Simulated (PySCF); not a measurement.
H5B3N3, charge -1, singlet, geometry from GFN2-xTB (a state made from the parent by changing its charge) (in this run its highest filled SCF level lies above zero, so its values depend strongly on the basis, on diffuse functions most of all). Base run: CCSD(T)/STO-3G in PySCF.

Here is a job for PySCF.
```python
from pyscf import gto, scf, cc

mol = gto.M(
    atom='''
B    -0.90282042    1.08164098    0.28505070
N    -1.49487242   -0.14062443    0.03058787
B    -0.69616374   -1.23205932   -0.25233251
N     0.76741479   -1.10795947   -0.28538343
B     1.38682116    0.13045991   -0.02837694
N     0.55835230    1.23267596    0.25825577
H    -1.52290935    2.09006731    0.54150788
H    -1.12727750   -2.33937354   -0.48728013
H     1.33487180   -1.92061508   -0.49489597
H     2.58747553    0.24340690   -0.05294456
H     0.97239181    2.13766211    0.44768506
''',
    basis='sto-3g',
    charge=-1,
    verbose=5,
)

mf = scf.RHF(mol)
mf.kernel()

mycc = cc.CCSD(mf)
mycc.kernel()
et = mycc.ccsd_t()
print('E(CCSD(T)) = %.10f' % (mycc.e_tot + et))
```

The base run was repeated with changes; each row names its change, and settings that it needs were set with it.

| change | ΔE vs base (mEh) | MP2 correlation (Eh) | CC correlation without the perturbative part (Eh) | basis functions |
|---|---|---|---|---|
| base | 0.000 | -0.28159 | -0.33615 | 35 |
| cc.conv_tol = 1e-9 | 0.000 | -0.28159 | -0.33615 | 35 |
| cc.conv_tol = 1e-5 | 0.000 | -0.28159 | -0.33615 | 35 |
| cc.diis_space = 3 | 0.000 | -0.28159 | -0.33615 | 35 |
| frozen = 7 | 28.686 | -0.25818 | -0.30829 | 35 |
| cc.direct = True | 0.000 | -0.28159 | -0.33615 | 35 |
| frozen = 6 | 2.466 | -0.27894 | -0.33375 | 35 |
| cc.level_shift = 0.2 | 0.000 | -0.28159 | -0.33615 | 35 |
| method = cisd | 54.583 | - | - | 35 |
| cc.diis_space = 10 | 0.000 | -0.28159 | -0.33615 | 35 |
